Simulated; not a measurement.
The numbers below are computed, except where a source is named.
All-electron atom: Hs4+ in [Rn] 5f14 7s(up 0.5, down 0.5) 6d(up 2, down 1) (fractional occupations, a model configuration).

Code: a radial shooting solver on a logarithmic mesh with Libxc functionals. Model: scalar-relativistic Kohn-Sham, r2SCAN, spin-polarised, spherical densities, finite nucleus; meta-GGA in the generalised Kohn-Sham scheme; Fermi nuclear charge, rms radius 5.97 fm (estimated from 0.836 A^(1/3) + 0.57 fm).

Energy parts (eV):
| part | energy |
|---|---|
| total | -1157216.58 |
| kinetic | 1486421.68 |
| electron-nucleus | -3038904.49 |
| Hartree | 412532.05 |
| exchange-correlation | -17265.82 |

Orbitals (lengths in bohr, moments of r in powers of bohr; <r^-3> diverges for s and p1/2):
| orbital | occ. | eigenvalue (eV) | <r^-3> | <r^4> |
|---|---|---|---|---|
| 1s up | 1 | -174347.4 | - | 7.846e-08 |
| 1s down | 1 | -174347.4 | - | 7.846e-08 |
| 2s up | 1 | -34942.06 | - | 9.792e-06 |
| 2s down | 1 | -34942.00 | - | 9.792e-06 |
| 2p up | 3 | -26929.50 | 97510 | 0.00001108 |
| 2p down | 3 | -26929.45 | 97510 | 0.00001108 |
| 3s up | 1 | -9315.939 | - | 0.0003462 |
| 3s down | 1 | -9315.934 | - | 0.0003462 |
| 3p up | 3 | -7160.684 | 25300 | 0.0004874 |
| 3p down | 3 | -7160.677 | 25300 | 0.0004874 |
| 3d up | 5 | -5744.128 | 2336 | 0.0003899 |
| 3d down | 5 | -5744.098 | 2336 | 0.0003899 |
| 4s up | 1 | -2642.498 | - | 0.006515 |
| 4s down | 1 | -2642.466 | - | 0.006515 |
| 4p up | 3 | -1942.518 | 7230 | 0.01014 |
| 4p down | 3 | -1942.497 | 7230 | 0.01014 |
| 4d up | 5 | -1400.430 | 626.9 | 0.01239 |
| 4d down | 5 | -1400.399 | 626.9 | 0.01239 |
| 4f up | 7 | -882.4730 | 146.3 | 0.01165 |
| 4f down | 7 | -882.4395 | 146.3 | 0.01165 |
| 5s up | 1 | -690.4506 | - | 0.09918 |
| 5s down | 1 | -690.3436 | - | 0.09921 |
| 5p up | 3 | -462.0501 | 1970 | 0.1755 |
| 5p down | 3 | -461.9664 | 1970 | 0.1756 |
| 5d up | 5 | -268.1891 | 149.2 | 0.3122 |
| 5d down | 5 | -268.1234 | 149.2 | 0.3119 |
| 5f up | 7 | -89.5564 | 23.53 | 0.9699 |
| 5f down | 7 | -89.3990 | 23.59 | 0.9562 |
| 6s up | 1 | -152.0642 | - | 1.936 |
| 6s down | 1 | -151.7211 | - | 1.913 |
| 6p up | 3 | -93.2945 | 364.3 | 4.711 |
| 6p down | 3 | -92.5127 | 369.2 | 4.646 |
| 6d up | 2 | -46.4010 | 17.69 | 17.27 |
| 6d down | 1 | -45.3745 | 17.73 | 17.66 |
| 7s up | 0.5 | -43.7782 | - | 45.03 |
| 7s down | 0.5 | -42.9864 | - | 46.73 |

The highest occupied level is 7s down at -42.986 eV. The density falls to 0.001 e/bohr^3 at r = 3.58 bohr. Summed over all electrons, <r^2> = 49.69 bohr^2, which gives a Langevin (diamagnetic) susceptibility term of -39.4 x 10^-6 cm^3/mol. The spin density at the nucleus is -24.80 e/bohr^3 (1s 0.07, 2s -4.22, 3s 2.19, 4s 4.63, 5s 0.10, 6s -63.08, 7s 35.51). The electron density at the nucleus is 2.82e+07 e/bohr^3 (large components only).

The calculation behind this took 0.31 s of wall time on one thread (processor not recorded).
